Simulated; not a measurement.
Ionisation ladder of fermium, from Fm to Fm6+. Each ion is in the ground configuration listed by NIST, and IE = E(next ion) - E(this ion). Method: scalar-relativistic Kohn-Sham, PBE, spin-polarised, spherical densities, finite nucleus; open shells are filled with parallel spins first (spin-orbit coupling, left out, can overturn this in heavy ions); Fermi nuclear charge, rms radius 5.89 fm (estimated from 0.836 A^(1/3) + 0.57 fm); computed with a radial shooting solver on a logarithmic mesh with Libxc functionals.

species  configuration  E (hartree)  IE, Delta-SCF (eV)  IE, NIST (eV)       kind  error (eV)
Fm       [Rn] 5f12 7s2  -34692.7563               6.479            6.5  semi-emp.      -0.021
Fm+      [Rn] 5f12 7s1  -34692.5182              12.836           12.4  semi-emp.      +0.436
Fm2+         [Rn] 5f12  -34692.0465              26.392           23.2  semi-emp.      +3.192
Fm3+         [Rn] 5f11  -34691.0766              41.947           39.3  semi-emp.      +2.647
Fm4+         [Rn] 5f10  -34689.5351              58.840             55     theory      +3.840
Fm5+          [Rn] 5f9  -34687.3727              76.867             74     theory      +2.867
Fm6+          [Rn] 5f8  -34684.5479              95.887             93     theory      +2.887

Reference values: NIST Atomic Spectra Database (exp. = measured, semi-emp. = semi-empirical, theory = theoretical value adopted there). The ionisation energy per charge of the ion left behind rises most, in proportion, at Fm2+ ([Rn] 5f12), from 6.418 to 8.797 eV. Against the entries that are not theoretical the mean signed error is +5.9 % and the largest +13.8 %. Open shells are spherical and high-spin; term and fine-structure splittings are not resolved. Spin-orbit splitting is averaged out at the scalar-relativistic level.

Run times: 8 timed runs behind this took 0.35 to 4.3 s of wall time each (median 0.36 s), on one thread (processor not recorded).
